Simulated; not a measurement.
H4GeN2, SMILES `[NH2][Ge][NH2]` (charge 0, multiplicity 3).

Cartesian coordinates (Å):
```xyz
7

N     -1.5662    -0.0257    -0.2309
Ge     0.0008    -0.0165     0.7825
N      1.5657     0.0354    -0.2329
H     -2.1538     0.7814    -0.0609
H     -2.1215    -0.8618    -0.0958
H      2.1212     0.8652    -0.0641
H      2.1538    -0.7780    -0.0979
```
Charge 0, spin multiplicity 3 (the triplet of diaminogermylene, whose ground state is a singlet).

Problem. Give the CASSCF energy and the corrected energy for frozen-core fic-MRCISD+Q@CASSCF(2e,2o)/cc-pVTZ // PBE0-D3(BJ)/def2-TZVP.

Solution. 
A triplet in a (2e,2o) space is a single configuration, so the natural occupations are 1.00, 1.00 and the CASSCF energy equals the ROHF energy.
CASSCF energy: -2186.6328 Ha
corrected energy: -2187.2448 Ha
weight of the reference: 0.875
